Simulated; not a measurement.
The structure below was handed to an optimiser as a first guess. Tetraantimony (intended: SMILES [Sb]12[Sb]3[Sb]1[Sb]23), every atom displaced at random, sigma 0.20 A.

```xyz
4

Sb     1.7437    -0.1670    -0.5385
Sb    -0.9968    -1.5726    -0.9215
Sb    -0.1205     0.2058     1.9219
Sb    -0.6264     1.5338    -0.4619
```
Charge 0, spin multiplicity 1.

Problem. Does this structure survive relaxation with PBE0/def2-TZVP with def2 ECPs, restricted as run, and what comes out?

Solution. After 6 energy evaluations the energy has fallen by 35.4 kcal/mol and the intended bonds are there. Against the start: Newly counted as bonds: Sb2–Sb3 (3.47 → 2.81 Å). The end point (Td): minimum.

Final geometry:
Distances (Å): Sb1–Sb2 2.812, Sb1–Sb3 2.812, Sb1–Sb4 2.812, Sb2–Sb3 2.812, Sb2–Sb4 2.812, Sb3–Sb4 2.812; angles (°): Sb2–Sb1–Sb3 60.0, Sb2–Sb1–Sb4 60.0, Sb3–Sb1–Sb4 60.0, Sb1–Sb2–Sb3 60.0, Sb1–Sb2–Sb4 60.0, Sb3–Sb2–Sb4 60.0, Sb1–Sb3–Sb2 60.0, Sb1–Sb3–Sb4 60.0, Sb2–Sb3–Sb4 60.0, Sb1–Sb4–Sb2 60.0, Sb1–Sb4–Sb3 60.0, Sb2–Sb4–Sb3 60.0.

Bonds are judged by distance (1.2 times the sum of covalent radii, 1.32 for bridging hydrogen, 1.5 where pieces are held stiffly; atoms across a flat four-ring of two O, N, S or halogen bridges, and doubly bridged s-block atoms, are not joined).
